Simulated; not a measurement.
All-electron atom: Sm+ in [Xe] 4f6 6s1 (the NIST ground configuration).

Method: scalar-relativistic Kohn-Sham, r2SCAN, spin-polarised, spherical densities, finite nucleus; open shells are filled with parallel spins first (spin-orbit coupling, left out, can overturn this in heavy ions); meta-GGA in the generalised Kohn-Sham scheme; Fermi nuclear charge, rms radius 5.0819 fm; computed with a radial shooting solver on a logarithmic mesh with Libxc functionals.

Energy parts (hartree):
total: -10427.7322
kinetic: 11145.8744
electron-nucleus: -25372.4011
Hartree: 4034.7622
exchange-correlation: -235.9677

Orbitals (lengths in bohr, moments of r in powers of bohr; r(max) is where P^2 peaks):
1s up: occ. 1; eigenvalue (hartree) -1718.040; <r^4> 1.319e-06; <r^2> 0.0007051; r(max) 0.01449; <1/r> 68.81
1s down: occ. 1; eigenvalue (hartree) -1718.039; <r^4> 1.319e-06; <r^2> 0.0007051; r(max) 0.01449; <1/r> 68.81
2s up: occ. 1; eigenvalue (hartree) -281.6595; <r^4> 0.0002122; <r^2> 0.01111; r(max) 0.08211; <1/r> 15.95
2s down: occ. 1; eigenvalue (hartree) -281.6603; <r^4> 0.0002122; <r^2> 0.01111; r(max) 0.08211; <1/r> 15.95
2p up: occ. 3; eigenvalue (hartree) -251.1506; <r^4> 0.0001576; <r^2> 0.008921; r(max) 0.06636; <1/r> 14.95
2p down: occ. 3; eigenvalue (hartree) -251.1507; <r^4> 0.0001575; <r^2> 0.008920; r(max) 0.06636; <1/r> 14.95
3s up: occ. 1; eigenvalue (hartree) -62.17228; <r^4> 0.008300; <r^2> 0.07409; r(max) 0.2334; <1/r> 5.842
3s down: occ. 1; eigenvalue (hartree) -62.08635; <r^4> 0.008269; <r^2> 0.07396; r(max) 0.2333; <1/r> 5.848
3p up: occ. 3; eigenvalue (hartree) -52.58290; <r^4> 0.008707; <r^2> 0.07427; r(max) 0.2289; <1/r> 5.500
3p down: occ. 3; eigenvalue (hartree) -52.49676; <r^4> 0.008666; <r^2> 0.07411; r(max) 0.2287; <1/r> 5.506
3d up: occ. 5; eigenvalue (hartree) -39.59493; <r^4> 0.007064; <r^2> 0.06284; r(max) 0.1880; <1/r> 5.211
3d down: occ. 5; eigenvalue (hartree) -39.52755; <r^4> 0.007014; <r^2> 0.06264; r(max) 0.1879; <1/r> 5.217
4s up: occ. 1; eigenvalue (hartree) -12.73151; <r^4> 0.2090; <r^2> 0.3792; r(max) 0.5398; <1/r> 2.440
4s down: occ. 1; eigenvalue (hartree) -12.50870; <r^4> 0.2086; <r^2> 0.3788; r(max) 0.5394; <1/r> 2.440
4p up: occ. 3; eigenvalue (hartree) -9.56640; <r^4> 0.2745; <r^2> 0.4283; r(max) 0.5633; <1/r> 2.246
4p down: occ. 3; eigenvalue (hartree) -9.34060; <r^4> 0.2743; <r^2> 0.4278; r(max) 0.5627; <1/r> 2.247
4d up: occ. 5; eigenvalue (hartree) -5.10944; <r^4> 0.4474; <r^2> 0.5233; r(max) 0.5882; <1/r> 1.970
4d down: occ. 5; eigenvalue (hartree) -4.87922; <r^4> 0.4528; <r^2> 0.5245; r(max) 0.5874; <1/r> 1.970
4f up: occ. 6; eigenvalue (hartree) -0.36342; <r^4> 5.616; <r^2> 1.303; r(max) 0.6138; <1/r> 1.376
4f down: occ. 0; eigenvalue (hartree) -0.15947; <r^4> 21.44; <r^2> 1.919; r(max) 0.6172; <1/r> 1.299
5s up: occ. 1; eigenvalue (hartree) -1.90065; <r^4> 7.281; <r^2> 2.214; r(max) 1.257; <1/r> 0.9430
5s down: occ. 1; eigenvalue (hartree) -1.77902; <r^4> 8.123; <r^2> 2.332; r(max) 1.277; <1/r> 0.9136
5p up: occ. 3; eigenvalue (hartree) -1.13405; <r^4> 14.72; <r^2> 3.061; r(max) 1.423; <1/r> 0.7962
5p down: occ. 3; eigenvalue (hartree) -1.04571; <r^4> 16.02; <r^2> 3.211; r(max) 1.454; <1/r> 0.7699
5d up: occ. 0; eigenvalue (hartree) -0.27318; <r^4> 170.2; <r^2> 9.459; r(max) 2.063; <1/r> 0.4669
6s up: occ. 1; eigenvalue (hartree) -0.32766; <r^4> 418.4; <r^2> 16.91; r(max) 3.467; <1/r> 0.3202
6p up: occ. 0; eigenvalue (hartree) -0.20287; <r^4> 935.8; <r^2> 25.19; r(max) 4.171; <1/r> 0.2622

The highest occupied level is 6s up at -8.916 eV. The density falls to 0.001 e/bohr^3 at r = 4.54 bohr. For comparison, the ionisation energy in NIST's Atomic Spectra Database is 11.08 eV (semi-empirical). In exact Kohn-Sham theory the highest level is minus the ionisation energy, but local and semilocal functionals leave it too shallow, through self-interaction and a potential that decays too fast; potentials with the right tail come closer. The electron density at the nucleus is 5.565e+05 e/bohr^3 (large components only). The spin density at the nucleus is 32.70 e/bohr^3 (1s 0.17, 2s -0.19, 3s -12.91, 4s 0.06, 5s 19.55, 6s 26.02).

The run behind this took 0.38 s of wall time on one thread (processor not recorded).
